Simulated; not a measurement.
Md, 101 electrons, occupied as [Rn] 5f13 7s2. Method: non-relativistic Kohn-Sham, RPBE, spin-polarised, spherical densities, point nucleus; open shells are filled with parallel spins first (spin-orbit coupling, left out, can overturn this in heavy ions); relativity is left out, which matters for an element this heavy; computed with a radial shooting solver on a logarithmic mesh with Libxc functionals.

Local quantities along the radius. ELF = 1/(1 + alpha^2) is the electron localisation function; alpha = (tau - tau_W)/tau_unif compares the Pauli kinetic energy density with that of the uniform gas (summed over spins).

```
   r/bohr * ELF (the largest magnitude, 1, reaches the edge; | marks zero)
0.0009565 |                                                      *
 0.001328 |                                                      *
 0.001843 |                                                      *
 0.002559 |                                                      *
 0.003552 |                                                      *
 0.004931 |                                                      *
 0.006845 |                                                     *
 0.009502 |                                                  *
  0.01319 |                                       *
  0.01831 |                     *
  0.02542 |                    *
  0.03529 |                                  *
  0.04899 |                                    *
    0.068 |                      *
   0.0944 |                           *
    0.131 |                                   *
   0.1819 |                   *
   0.2525 |                                 *
   0.3506 |                                 *
   0.4866 |              *
   0.6756 |                                     *
   0.9378 |                         *
    1.302 |                      *
    1.807 |                              *
    2.509 |          *
    3.483 |      *
    4.835 |                                                   *
    6.711 |                                                      *
    9.316 |                                                      *
    12.93 |                                                      *
```

On this mesh the ELF has minima near r = 0.021, 0.080, 0.18, 0.49, 1.1, 2.9 bohr, which separate the shells, and maxima near 0.041 (0.70), 0.13 (0.65), 0.30 (0.72), 0.68 (0.70), 1.8 (0.56).

Cost: the run behind this took 0.27 s on one thread of Arm Neoverse V2. The host was shared with other jobs, which can slow a run.
